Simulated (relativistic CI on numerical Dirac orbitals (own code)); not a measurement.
**Electric-dipole lines of No78+**

Method of calculation: Dirac-Coulomb-Breit CI, orbitals from a KLI potential per configuration, model QED (radiative potential, 1s self-energy scaled to tabulated hydrogen-like ionisation energies), unscaled Slater integrals (own radial code, finite nucleus).

CI space (outside the closed core [Ne]): 3s²3p⁶3d⁶, 3s²3p⁵3d⁷, 3s²3p⁴3d⁸, 3s3p⁶3d⁷, 3p⁶3d⁸, 3s3p⁵3d⁸, 3s²3p⁶3d⁵4s, 3s²3p⁶3d⁵4p, 3s²3p⁴3d⁷4s, 3s²3p⁶3d⁵4d, 3s²3p⁵3d⁶4s, 3s²3p⁶3d⁵4f, 3s²3p⁶3d⁴4s², 3s²3p⁶3d⁵5s, 3s3p⁶3d⁶4s, 3s²3p⁵3d⁵4s². Levels of other configurations are missing.

```csv
λ vac (nm),Lower,Upper,A (s⁻¹),gf,Branching (%)
0.55523,3s²3p⁶3d⁶ ³H4 [18],3s²3p⁵3d⁷ ³F°4 [167],2.60e+13,1.08e+00,26.8
0.55664,3s²3p⁶3d⁶ ³H5 [20],3s²3p⁵3d⁷ ³F°4 [167],4.03e+13,1.68e+00,41.6
0.55668,3s²3p⁶3d⁶ ¹I6 [21],3s²3p⁵3d⁷ ³G°5 [169],5.93e+13,3.03e+00,57.7
0.55933,3s²3p⁶3d⁶ ¹G4 [24],3s²3p⁵3d⁷ ³D°3 [170],4.55e+13,1.50e+00,45.9
0.56055,3s²3p⁶3d⁶ ¹G4 [43],3s²3p⁵3d⁷ ¹G°4 [189],6.43e+13,2.72e+00,78.9
0.56114,3s²3p⁶3d⁶ ¹G4 [43],3s²3p⁵3d⁷ ³F°3 [188],5.56e+13,1.84e+00,78.9
0.56130,3s²3p⁶3d⁶ ³D3 [10],3s²3p⁵3d⁷ ³D°2 [154],4.03e+13,9.52e-01,45.2
0.56160,3s²3p⁶3d⁶ ³H6 [7],3s²3p⁵3d⁷ ³G°5 [152],5.75e+13,2.99e+00,62.8
0.56193,3s²3p⁶3d⁶ ³G5 [8],3s²3p⁵3d⁷ ³G°5 [152],2.56e+13,1.33e+00,28.0
0.56292,3s²3p⁶3d⁶ ⁵D4 [4],3s²3p⁵3d⁷ ³F°4 [151],2.81e+13,1.20e+00,33.4
0.56310,3s²3p⁶3d⁶ ¹G4 [12],3s²3p⁵3d⁷ ³F°3 [156],5.47e+13,1.82e+00,60.9
0.56310,3s²3p⁶3d⁶ ⁵D3 [5],3s²3p⁵3d⁷ ³F°4 [151],2.34e+13,1.00e+00,27.8
0.56562,3s²3p⁶3d⁶ ³G5 [8],3s²3p⁵3d⁷ ³F°4 [151],2.30e+13,9.91e-01,27.3
0.56778,3s²3p⁶3d⁶ ³F4 [27],3s²3p⁵3d⁷ ³G°5 [169],2.37e+13,1.26e+00,23.0
0.56811,3s²3p⁶3d⁶ ¹I6 [21],3s²3p⁵3d⁷ ³I°6 [164],3.23e+13,2.03e+00,79.8
0.59754,3s²3p⁵3d⁷ ⁵G°6 [30],3s3p⁶3d⁷ ⁵F5 [172],5.94e+13,3.50e+00,61.5
0.59779,3s²3p⁵3d⁷ ³F°4 [35],3s3p⁶3d⁷ ³D3 [178],5.76e+13,2.16e+00,59.9
0.59796,3s²3p⁵3d⁷ ⁵G°6 [47],3s3p⁶3d⁷ ⁵F5 [194],4.86e+13,2.86e+00,57.3
0.59863,3s²3p⁵3d⁷ ⁵G°5 [46],3s3p⁶3d⁷ ⁵F4 [193],5.34e+13,2.58e+00,59.6
0.60051,3s²3p⁵3d⁷ ³I°7 [51],3s3p⁶3d⁷ ³H6 [196],3.36e+13,2.36e+00,44.6
0.60211,3s²3p⁵3d⁷ ³G°5 [31],3s3p⁶3d⁷ ⁵F5 [172],2.74e+13,1.64e+00,28.4
0.60809,3s²3p⁵3d⁷ ³F°4 [37],3s3p⁶3d⁷ ³F4 [176],3.22e+13,1.61e+00,33.9
1.3675,3s²3p⁶3d⁶ ³P2 [2],3s²3p⁵3d⁷ ³P°1 [41],5.39e+12,4.53e-01,60.9
1.3762,3s²3p⁶3d⁶ ⁵D4 [4],3s²3p⁵3d⁷ ³F°3 [68],3.06e+12,6.08e-01,46.0
1.3791,3s²3p⁶3d⁶ ⁵D3 [5],3s²3p⁵3d⁷ ³P°2 [67],4.21e+12,6.00e-01,56.3
1.3808,3s²3p⁶3d⁶ ³F4 [1],3s²3p⁵3d⁷ ³D°3 [39],7.89e+12,1.58e+00,91.0
1.3820,3s²3p⁶3d⁶ ⁵D4 [4],3s²3p⁵3d⁷ ³G°3 [66],4.15e+12,8.31e-01,63.1
1.3845,3s²3p⁶3d⁶ ³G5 [8],3s²3p⁵3d⁷ ³F°4 [70],6.92e+12,1.79e+00,82.1
1.3846,3s²3p⁶3d⁶ ³H6 [7],3s²3p⁵3d⁷ ³G°5 [69],6.99e+12,2.21e+00,81.1
1.3967,3s²3p⁶3d⁶ ³H4 [18],3s²3p⁵3d⁷ ³G°3 [94],5.09e+12,1.04e+00,66.9
1.4049,3s²3p⁶3d⁶ ³F3 [13],3s²3p⁵3d⁷ ³D°2 [79],5.01e+12,7.42e-01,61.7
1.4079,3s²3p⁶3d⁶ ¹I6 [21],3s²3p⁵3d⁷ ¹H°5 [95],6.49e+12,2.12e+00,85.6
1.4103,3s²3p⁶3d⁶ ³F4 [27],3s²3p⁵3d⁷ ³D°3 [101],6.08e+12,1.27e+00,84.8
1.4106,3s²3p⁶3d⁶ ¹G4 [12],3s²3p⁵3d⁷ ³F°3 [77],4.89e+12,1.02e+00,74.4
1.4115,3s²3p⁶3d⁶ ³H5 [20],3s²3p⁵3d⁷ ³G°4 [93],5.21e+12,1.40e+00,74.9
1.4121,3s²3p⁶3d⁶ ³F4 [1],3s²3p⁵3d⁷ ³F°4 [37],6.39e+12,1.72e+00,98.4
1.4276,3s²3p⁶3d⁶ ¹G4 [12],3s²3p⁵3d⁷ ¹G°4 [72],3.17e+12,8.71e-01,61.0
1.4297,3s²3p⁶3d⁶ ³P2 [2],3s²3p⁵3d⁷ ³D°3 [38],2.04e+12,4.38e-01,93.3
1.4308,3s²3p⁵3d⁷ ³F°4 [37],3s²3p⁴3d⁸ ³F4 [111],7.31e+12,2.02e+00,62.2
1.4385,3s²3p⁶3d⁶ ⁵D3 [5],3s²3p⁵3d⁷ ³D°3 [57],3.94e+12,8.56e-01,90.5
1.4445,3s²3p⁶3d⁶ ³H6 [7],3s²3p⁵3d⁷ ³H°6 [61],3.92e+12,1.60e+00,96.0
1.4469,3s²3p⁶3d⁶ ⁵D4 [4],3s²3p⁵3d⁷ ³F°4 [55],2.57e+12,7.26e-01,79.1
1.4482,3s²3p⁶3d⁶ ³P2 [2],3s²3p⁵3d⁷ ³P°2 [36],3.48e+12,5.47e-01,97.6
1.4623,3s²3p⁶3d⁶ ³G5 [8],3s²3p⁵3d⁷ ³H°5 [56],2.11e+12,7.45e-01,67.7
1.5036,3s²3p⁶3d⁶ ³F4 [1],3s²3p⁵3d⁷ ³G°5 [31],1.13e+12,4.23e-01,93.4
```

Terms are leading LS components. Brackets give the number of a level in order of energy, since labels repeat. The list gives strong lines, with weight on those to low levels, without lines whose two gauges differ by over a factor of 2.5, among the lowest 200 of 2758 levels, so that lines to higher ones, which can be the strongest, are missing. Levels whose partners in the same complex of configurations lie outside the list can be far off, and so can their lines. Rates are taken at the computed energies, electric ones in the length gauge.

At this charge energies of transitions that change n are usually good to better than 1 %, and those within a shell (Δn = 0) to a few per cent.

LS names give the leading component of a level, which can be under half, so a name can repeat, a term be missing and a line seem to break the LS rules.

Run time: the calculation behind this took 2.1 s of wall time on one thread (processor not recorded).
